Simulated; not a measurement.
F3+, 6 electrons, occupied as [He] 2s2 2p2 (the NIST ground configuration). Method: scalar-relativistic Kohn-Sham, r2SCAN, spin-polarised, spherical densities, finite nucleus; open shells are filled with parallel spins first; meta-GGA in the generalised Kohn-Sham scheme; Fermi nuclear charge, rms radius 2.8976 fm; computed with a radial shooting solver on a logarithmic mesh with Libxc functionals.

Normalised radial functions P(r) = r R(r), r in bohr:

```
   r/bohr * 1s up, o 2s up (the largest magnitude, 2.14, reaches the edge; | marks zero, & curves that meet)
  0.01125                             | o    *
  0.01374                             | o     *
  0.01679                             |  o     *
   0.0205                             |  o       *
  0.02504                             |   o        *
  0.03059                             |   o          *
  0.03766                             |    o            *
    0.046                             |    o              *
  0.05618                             |     o               *
  0.06862                             |     o                 *
  0.08382                             |      o                  *
   0.1024                             |      o                   *
    0.125                             |     o                    *
   0.1527                             |    o                    *
   0.1865                             |  o                    *
   0.2297                             |o                  *
   0.2805                           o |               *
   0.3426                       o     |           *
   0.4185                    o        |       *
   0.5111                 o           |   *
   0.6243               o             | *
   0.7625               o             |*
   0.9314                o            *
    1.138                   o         *
    1.401                      o      *
    1.711                         o   *
    2.089                           o *
    2.552                            o*
    3.117                             &
```

1s up: eigenvalue -748.67 eV, 0 radial nodes, <r> = 0.176 bohr, 90 % of the charge inside 0.315 bohr. 2s up: eigenvalue -95.574 eV, 1 radial node at r = 0.242 bohr, <r> = 0.867 bohr, 90 % of the charge inside 1.35 bohr.

The run behind this took 0.12 s of wall time on one thread (processor not recorded).
